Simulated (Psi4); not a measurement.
C4H6NO, charge -1, singlet, geometry from GFN2-xTB (a state made from the parent by changing its charge) (a gas-phase anion, which may not be bound at this level); BHHLYP/STO-3G (Psi4 1.11).

Here is a job for Psi4.
```
memory 2 GB

molecule {
-1 1
O     1.94574608   -0.64293243   -0.49752136
C     0.76467374   -0.34890685   -0.25449092
C     0.39748364    1.11126077    0.23529176
C    -1.03841632    0.95237089    0.69813773
C    -1.47494887   -0.36740426    0.00178293
N    -0.29452621   -1.09766790   -0.35253016
H     0.48509318    1.79318743   -0.61631695
H     1.08203820    1.44488564    1.01748495
H    -1.08243356    0.82731291    1.78409789
H    -1.68815374    1.78924854    0.42315690
H    -2.07245548   -0.13772769   -0.90271006
H    -2.12112673   -0.97369554    0.65784046
}

set {
  basis sto-3g
}

energy('bhhlyp')
print_variables()
```

It wrote (shortened):

```
   => Loading Basis Set <=

    Name: STO-3G
    Role: ORBITAL
    Keyword: BASIS

         ---------------------------------------------------------
                                   SCF
               by Justin Turney, Rob Parrish, Andy Simmonett
                          and Daniel G. A. Smith
                              RKS Reference
         ---------------------------------------------------------

  ==> Geometry <==

    Molecular point group: c1
    Full point group: C1

    Geometry (in Angstrom), charge = -1, multiplicity = 1:

       Center              X                  Y                   Z               Mass
    ------------   -----------------  -----------------  -----------------  -----------------
         O            1.882160975008    -0.586936190905    -0.469636141009    15.994914619570
         C            0.701088635008    -0.292910610905    -0.226605701009    12.000000000000
         C            0.333898535008     1.167257009095     0.263176978991    12.000000000000
         C           -1.102001424992     1.008367129095     0.726022948991    12.000000000000
         C           -1.538533974992    -0.311408020905     0.029668148991    12.000000000000
         N           -0.358111314992    -1.041671660905    -0.324644941009    14.003074004430
         H            0.421508075008     1.849183669095    -0.588431731009     1.007825032230
         H            1.018453095008     1.500881879095     1.045370168991     1.007825032230
         H           -1.146018664992     0.883309149095     1.811983108991     1.007825032230
         H           -1.751738844992     1.845244779095     0.451042118991     1.007825032230
         H           -2.136040584992    -0.081731450905    -0.874824841009     1.007825032230
         H           -2.184711834992    -0.917699300905     0.685725678991     1.007825032230

  Running in c1 symmetry.

  Rotational constants: A =      0.24685  B =      0.11856  C =      0.08453 [cm^-1]
  Rotational constants: A =   7400.30462  B =   3554.20845  C =   2534.09896 [MHz]
  Nuclear repulsion =  228.812022269790191

  Charge       = -1
  Multiplicity = 1
  Electrons    = 46
  Nalpha       = 23
  Nbeta        = 23

  ==> Algorithm <==

  SCF Algorithm Type is DF.
  DIIS enabled.
  MOM disabled.
  Fractional occupation disabled.
  Guess Type is SAD.
  Energy threshold   = 1.00e-06
  Density threshold  = 1.00e-06
  Integral threshold = 1.00e-12

  ==> Primary Basis <==

  Basis Set: STO-3G
    Blend: STO-3G
    Number of shells: 24
    Number of basis functions: 36
    Number of Cartesian functions: 36
    Spherical Harmonics?: true
    Max angular momentum: 1

  ==> DFT Potential <==

   => LibXC <=

    Version 7.1.2
    S. Lehtola, C. Steigemann, M. J. T. Oliveira, and M. A. L. Marques,  SoftwareX 7, 1–5 (2018) (10.1016/j.softx.2017.11.002)

   => Composite Functional: BHANDHLYP <=

    BHandHLYP Hyb-GGA Exchange-Correlation Functional

    A. D. Becke,  J. Chem. Phys. 98, 1372 (1993) (10.1063/1.464304)
    Defined through Gaussian implementation.

    Deriv               =              1
    GGA                 =           TRUE
    Meta                =          FALSE

    Exchange Hybrid     =           TRUE
    MP2 Hybrid          =          FALSE

   => Exchange Functionals <=

    0.5000         Becke 88

   => Exact (HF) Exchange <=

    0.5000               HF

   => Correlation Functionals <=

    1.0000   Lee, Yang & Parr

   => LibXC Density Thresholds  <==

    XC_HYB_GGA_XC_BHANDHLYP:  1.00E-15

   => Molecular Quadrature <=

    Radial Scheme          =       TREUTLER
    Pruning Scheme         =           NONE
    Nuclear Scheme         =       TREUTLER

    Blocking Scheme        =         OCTREE
    BS radius alpha        =              1
    Pruning alpha          =              1
    Radial Points          =             75
    Spherical Points       =            302
    Total Points           =         251801
    Total Blocks           =           1927
    Max Points             =            256
    Max Functions          =             35
    Weights Tolerance      =       1.00E-15

   => Loading Basis Set <=

    Name: (STO-3G AUX)
    Role: JKFIT
    Keyword: DF_BASIS_SCF

  ==> Integral Setup <==

  SCF_SUBTYPE=INCORE selected. In-core MEM_DF algorithm will be used.
  Using in-core AOs.

  ==> MemDFJK: Density-Fitted J/K Matrices <==

    J tasked:                   Yes
    K tasked:                   Yes
    wK tasked:                   No
    Algorithm:                 Core
    Schwarz Cutoff:           1E-12
    Mask sparsity (%):       1.3889
    Fitting Condition:        1E-10

   => Auxiliary Basis Set <=

  Basis Set: (STO-3G AUX)
    Blend: DEF2-UNIVERSAL-JKFIT
    Number of shells: 186
    Number of basis functions: 562
    Number of Cartesian functions: 662
    Spherical Harmonics?: true
    Max angular momentum: 4

  Minimum eigenvalue in the overlap matrix is 2.0497492607E-01.
  Reciprocal condition number of the overlap matrix is 7.9090815472E-02.
    Using symmetric orthogonalization.

  ==> Pre-Iterations <==

  SCF Guess: Superposition of Atomic Densities via on-the-fly atomic UHF (no occupation information).

   -------------------------
    Irrep   Nso     Nmo
   -------------------------
     A         36      36
   -------------------------
    Total      36      36
   -------------------------

  ==> Iterations <==

                           Total Energy        Delta E     RMS |[F,P]|

   @DF-RKS iter SAD:  -278.99757203296252   -2.78998e+02   0.00000e+00
   @DF-RKS iter   1:  -281.91904607458105   -2.92147e+00   1.32014e-02 DIIS/ADIIS
   @DF-RKS iter   2:  -281.92495498378224   -5.90891e-03   1.45475e-02 DIIS/ADIIS
   @DF-RKS iter   3:  -282.06752465736560   -1.42570e-01   2.53638e-03 DIIS/ADIIS
   @DF-RKS iter   4:  -282.07216427195794   -4.63961e-03   9.32171e-04 DIIS/ADIIS
   @DF-RKS iter   5:  -282.07290936589686   -7.45094e-04   1.20097e-04 DIIS/ADIIS
   @DF-RKS iter   6:  -282.07292446629594   -1.51004e-05   2.60385e-05 DIIS
   @DF-RKS iter   7:  -282.07292523601484   -7.69719e-07   4.35110e-06 DIIS
   @DF-RKS iter   8:  -282.07292527132614   -3.53113e-08   1.52142e-06 DIIS
   @DF-RKS iter   9:  -282.07292527329361   -1.96746e-09   3.98872e-07 DIIS
  Energy and wave function converged.

  ==> Post-Iterations <==

   Electrons on quadrature grid:
      Ntotal   =   46.0000224394 ; deviation = 2.244e-05

    Orbital Energies [Eh]
    ---------------------

    Doubly Occupied:

       1A    -18.997036     2A    -14.182825     3A    -10.215315
       4A    -10.209440     5A    -10.176340     6A    -10.173814
       7A     -0.792890     8A     -0.707486     9A     -0.598845
      10A     -0.524758    11A     -0.426717    12A     -0.316741
      13A     -0.286690    14A     -0.243598    15A     -0.228612
      16A     -0.184624    17A     -0.175849    18A     -0.155432
      19A     -0.072983    20A     -0.069148    21A      0.058726
      22A      0.107962    23A      0.137748

    Virtual:

      24A      0.515363    25A      0.634736    26A      0.638183
      27A      0.676819    28A      0.729887    29A      0.763243
      30A      0.782594    31A      0.785547    32A      0.801649
      33A      0.840906    34A      0.854600    35A      1.044778
      36A      1.147860

    Final Occupation by Irrep:
              A
    DOCC [    23 ]
    NA   [    23 ]
    NB   [    23 ]

  @DF-RKS Final Energy:  -282.07292527329361

   => Energetics <=

    Nuclear Repulsion Energy =            228.8120222697901909
    One-Electron Energy =                -849.9969171784116497
    Two-Electron Energy =                 359.8583622710127088
    DFT Exchange-Correlation Energy =     -20.7463926356848738
    Empirical Dispersion Energy =           0.0000000000000000
    VV10 Nonlocal Energy =                  0.0000000000000000
    Total Energy =                       -282.0729252732936061

Computation Completed

Properties will be evaluated at   0.000000,   0.000000,   0.000000 [a0]

Properties computed using the SCF density matrix

 Multipole Moments:

 ------------------------------------------------------------------------------------
     Multipole            Electronic (a.u.)      Nuclear  (a.u.)        Total (a.u.)
 ------------------------------------------------------------------------------------

 L = 1.  Multiply by 2.5417464519 to convert [e a0] to [Debye]
 Dipole X            :          4.4278580           -5.4071292           -0.9792712
 Dipole Y            :         -3.4181929            4.7617897            1.3435968
 Dipole Z            :         -1.7549397            2.3712946            0.6163549
 Magnitude           :                                                    1.7731660

 ------------------------------------------------------------------------------------

  Variable Map:
  ----------------------------------------------------------------------------
  "CURRENT ENERGY"              =>    -282.072925273294
  "CURRENT REFERENCE ENERGY"    =>    -282.072925273294
  "DD SOLVATION ENERGY"         =>       0.000000000000
  "DFT FUNCTIONAL TOTAL ENERGY" =>    -282.072925273294
  "DFT TOTAL ENERGY"            =>    -282.072925273294
  "DFT VV10 ENERGY"             =>       0.000000000000
  "DFT XC ENERGY"               =>     -20.746392635685
  "GRID ELECTRONS ALPHA"        =>      23.000011219710
  "GRID ELECTRONS BETA"         =>      23.000011219710
  "GRID ELECTRONS TOTAL"        =>      46.000022439420
  "NUCLEAR REPULSION ENERGY"    =>     228.812022269790
  "ONE-ELECTRON ENERGY"         =>    -849.996917178412
  "PCM POLARIZATION ENERGY"     =>       0.000000000000
  "PE ENERGY"                   =>       0.000000000000
  "SCF ITERATION ENERGY"        =>    -282.072925273294
  "SCF ITERATIONS"              =>       9.000000000000
  "SCF TOTAL ENERGY"            =>    -282.072925273294
  "TWO-ELECTRON ENERGY"         =>     359.858362271013
  "XC GRID RADIAL POINTS"       =>      75.000000000000
  "XC GRID SPHERICAL POINTS"    =>     302.000000000000
  "XC GRID TOTAL POINTS"        =>  251801.000000000000

  Array Variable Map:
  ----------------------------------------------------------------------------
  "CURRENT DIPOLE"              =>      -0.979271177396 ... 0.616354892976 1 by 3
  "SCF DIPOLE"                  =>      -0.979271177396 ... 0.616354892976 1 by 3
  "SCF TOTAL ENERGIES"          =>    -278.997572032963 ... -282.072925273294 1 by 10
```
